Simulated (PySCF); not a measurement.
Relaxation of singlet OBr₂

Computed with PBE0/[O def2-TZVP, Br def2-TZVP], no relativity, density fitting, PySCF. A (50,194) grid was used.

A start displaced from a saddle point along its imaginary mode, of C2v symmetry, held to at least that symmetry:

```xyz
3
charge 0 multiplicity 1, angstrom
O     0.0309   -0.1160    0.0000
Br   -0.0031    0.0118    1.7492
Br   -0.0031    0.0118   -1.7492
```

**Question.** What forces act on the atoms at the start (eV/Å)?

**Answer.** 
```tsv
atom	Fx	Fy	Fz
O1	0.47	-1.78	0.00
Br2	-0.24	0.89	0.11
Br3	-0.24	0.89	-0.11
```

**Question.** What does it relax to?

**Answer.** It ends at C2v with O–Br 1.825 Å (×2); Br–O–Br 114.4°. A frequency run shows a minimum. Other isomers or separated fragments may lie lower.

**Question.** How much energy is released, and in how many steps?

**Answer.** 176.4 kJ/mol in 7 steps.

The relaxation took about 60 core-seconds on a shared host.
